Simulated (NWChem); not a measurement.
|  | SMILES | formula | geometry optimised at |
|---|---|---|---|
| A | BP | BPH4 | B3LYP/6-31G* (spherical d) |
| B | F[Te](F)(F)F | TeF4 | PBE0/def2-SVP |
| C | FS(F)(F)F | SF4 | PBE0/def2-SVP |
| D | [AlH2][PH2] | AlPH4 | B3LYP/6-31G* (spherical d) |

Rank by vertical ionisation energy (ΔSCF), lowest first, as NWChem gives it at PBE0/def2-SVP; def2 core potentials past Kr.

D (9.35 eV), A (9.83 eV), C (12.65 eV), B (12.93 eV)
